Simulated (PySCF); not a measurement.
Here is a job for PySCF.
```python
from pyscf import gto, scf, dft

mol = gto.M(
    atom='''
B    -0.000000   -0.000000   -1.165988
Cl    0.000000    0.000000    0.342938
''',
    basis='def2-tzvp',
    charge=1,
    spin=1,
    verbose=4,
)

mf = dft.UKS(mol)
mf.xc = 'b3lyp'
mf.kernel()
mf.analyze()
```

What does this run give for the nuclear repulsion energy, HOMO energy?


nuclear repulsion energy: 29.8093 Eh
HOMO energy: -16.95 eV

The HOMO energy belongs to the state on which the SCF converged, which isn't shown to be the lowest.
